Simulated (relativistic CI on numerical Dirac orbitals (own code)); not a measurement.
**Ions with 77 electrons, Ir to Cm¹⁹⁺**

Method of calculation: Dirac-Coulomb-Breit CI, orbitals from a KLI potential per configuration, a model potential for QED, unscaled Slater integrals (own radial code, finite nucleus).

CI space (outside the closed core [Kr] 4d10 4f14 5s2): 5p6.5d9, 5p6.5d7.6s2, 5p6.5d8.5f, 5p6.5d8.6s, 5p5.5d10, 5p6.5d8.6p, 5p6.5d7.6s.6p. Levels of other configurations are missing.

Energies above each ion's lowest level, in eV. Levels are followed by their leading LS label, which can pass from one level to another where the coupling changes.

| Ion | 5p6.5d8.6s 4F_9/2 | 5p6.5d8.6s 4F_7/2 | 5p6.5d8.6s 4F_5/2 | 5p6.5d8.6s 2F_7/2 | 5p6.5d9 2D_5/2 | 5p6.5d9 2D_3/2 | 5p6.5d8.6s 4P_3/2 |
| --- | --- | --- | --- | --- | --- | --- | --- |
| Ir | 0.13766 | 0.64144 | 1.1179 | 1.723 |  |  | 2.1025 |
| Au²⁺ | 3.5459 | 4.3007 | 4.9294 | 5.7662 | 0 | 1.4662 | 6.3082 |
| Hg³⁺ | 7.4019 | 8.2596 | 8.9317 | 9.9122 | 0 | 1.843 | 10.606 |
| Pb⁵⁺ | 16.447 | 17.472 | 19.42 | 19.627 | 0 | 2.6519 | 20.6 |
| Bi⁶⁺ | 21.499 | 22.593 | 24.906 | 25.07 | 0 | 3.1004 | 26.169 |
| Po⁷⁺ | 26.857 | 28.011 | 30.733 | 30.857 | 0 | 3.5815 | 32.074 |
| At⁸⁺ | 32.493 | 33.703 | 36.877 |  | 0 | 4.0967 | 38.29 |
| Rn⁹⁺ | 38.394 | 43.373 | 43.321 | 39.653 | 0 | 4.6477 | 44.804 |
| Fr¹⁰⁺ | 44.536 | 50.067 | 50.046 | 45.842 | 0 | 5.236 | 51.595 |
| Ra¹¹⁺ | 50.909 | 57.034 | 57.041 | 52.26 | 0 | 5.8633 | 58.655 |
| Ac¹²⁺ | 57.497 | 64.259 | 64.293 | 58.891 | 0 | 6.5311 | 65.968 |
| Th¹³⁺ | 64.295 | 71.739 | 71.797 | 65.731 | 0 | 7.2411 | 73.533 |
| Pa¹⁴⁺ | 71.279 | 79.451 | 79.533 | 72.757 | 0 | 7.9948 | 81.327 |
| Cm¹⁹⁺ | 108.73 | 121.28 | 121.46 | 110.41 | 0 | 12.48 | 123.53 |

In the calculation the lowest level changes from 5p6.5d7.6s2 4F_9/2 to 5p6.5d9 2D_5/2 at Au²⁺.

Between Z = 89 and 96 the energy of 5p6.5d8.6s 4F_9/2 follows a local power law Z^8.4. For orientation: electrostatic splittings inside a shell grow about linearly with the screened charge, excitations that change n as its square, and fine structure as its fourth power; written in Z itself the exponents are larger, since the screened charge grows faster in proportion.

The members near neutrality are the least accurate: they can be off by several eV, miss lower levels of configurations outside the list, or start from a wrong lowest level.

Time and hardware: 14 timed runs behind this took 0.45 to 0.66 s of wall time each (median 0.49 s), on one thread (processor not recorded).
